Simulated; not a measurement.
Species: Pu45+. Configuration: [Kr] 4d10 4f3. Method: scalar-relativistic Kohn-Sham, r2SCAN, spin-polarised, spherical densities, finite nucleus; open shells are filled with parallel spins first (spin-orbit coupling, left out, can overturn this in heavy ions); meta-GGA in the generalised Kohn-Sham scheme; Fermi nuclear charge, rms radius 5.8948 fm; computed with a radial shooting solver on a logarithmic mesh with Libxc functionals.

Normalised radial functions P(r) = r R(r), r in bohr:

| r | 4s down | 4p up |
|---|---|---|
| 0.0006021 | 0.2396 | 0.0058 |
| 0.000863 | 0.3027 | 0.0103 |
| 0.001237 | 0.3767 | 0.0182 |
| 0.001773 | 0.4586 | 0.0321 |
| 0.002541 | 0.5404 | 0.0565 |
| 0.003642 | 0.6056 | 0.0984 |
| 0.005221 | 0.6249 | 0.1686 |
| 0.007483 | 0.5540 | 0.2811 |
| 0.01073 | 0.3413 | 0.4476 |
| 0.01537 | -0.0428 | 0.6622 |
| 0.02204 | -0.5389 | 0.8677 |
| 0.03133 | -0.9076 | 0.9157 |
| 0.04491 | -0.7727 | 0.5812 |
| 0.06437 | 0.1170 | -0.2527 |
| 0.09226 | 1.1925 | -1.1581 |
| 0.1322 | 1.0384 | -1.0676 |
| 0.1895 | -0.7823 | 0.5109 |
| 0.2717 | -2.1917 | 2.0220 |
| 0.3894 | -1.5433 | 1.6897 |
| 0.5582 | -0.3946 | 0.5318 |
| 0.8 | -0.0292 | 0.0521 |

4s down: eigenvalue -3307.0 eV, 3 radial nodes at r = 0.0149, 0.0621, 0.166 bohr, <r> = 0.295 bohr, 90 % of the charge inside 0.419 bohr. 4p up: eigenvalue -2921.4 eV, 2 radial nodes at r = 0.0587, 0.172 bohr, <r> = 0.312 bohr, 90 % of the charge inside 0.447 bohr.

Cost: the run behind this needed 0.18 s (wall time) on one thread (processor not recorded).
